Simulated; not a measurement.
Input (CCSD(T)/def2-TZVPP):

Input:
```yaml
crystal:
  periodic: [false, false, false]
  atoms:
    - {symbol: Os, position_ang: [0.07187706, -0.04944983, 0.07858670]}
    - {symbol: O, position_ang: [0.86079507, 0.45322953, -1.33546470]}
    - {symbol: O, position_ang: [-1.54362716, 0.01654383, 0.58889100]}
basis:
  gaussian:
    orbitals: def2-TZVPP
magnetization: {spin_polarized: true, initial_magnetization: 2}
correlation: {method: ccsd_t, electrons: outside_noble_gas}
```

End of the output:

```
determinant -6516.14081342 eV, -239.4637580943 hartree, with singles and doubles -6536.17224132 eV, -240.1998994920 hartree
determinant -6516.10679334 eV, -239.4625078794 hartree, with singles and doubles -6535.33374603 eV, -240.1690853585 hartree
determinant -6516.01876639 eV, -239.4592729488 hartree, with singles and doubles -6534.54725683 eV, -240.1401824132 hartree
determinant -6515.95855860 eV, -239.4570603532 hartree, with singles and doubles -6535.89814011 eV, -240.1898264581 hartree
determinant -6519.38209483 eV, -239.5828729893 hartree, with singles and doubles -6539.27324497 eV, -240.3138592739 hartree
determinant -6519.34756658 eV, -239.5816040993 hartree, with singles and doubles -6539.57228274 eV, -240.3248487092 hartree
determinant -6519.24067821 eV, -239.5776760243 hartree, with singles and doubles -6539.59588527 eV, -240.3257160863 hartree
6 core orbitals not correlated
reference -6519.24067821 eV, -239.5776760243 hartree; 11, 9 occupied and 101, 103 virtual orbitals, 794 factors
second order -22.02014500 eV of doubles, -0.00000000 eV of singles
coupled cluster: 0.84 GiB planned
cycle   1  -20.35520505 eV  change    2.0e-6 eV  update   4.0e-6
coupled cluster: 0.85 GiB planned
perturbative correction -1.51897356 eV, -0.0558212489 hartree
Total energy: -6541.11485683 eV, -240.3815372617 hartree
```

The spin state (triplet) was set by rule; other spins were not relaxed. The unrestricted Hartree–Fock reference is a saddle point, not the lowest determinant, and its T1 diagnostic is large (0.048). The result depends on this choice: on the lower, stable but more spin-contaminated determinant (⟨S²⟩ = 2.67 against 2.05), CCSD(T) gives -6540.64 eV.
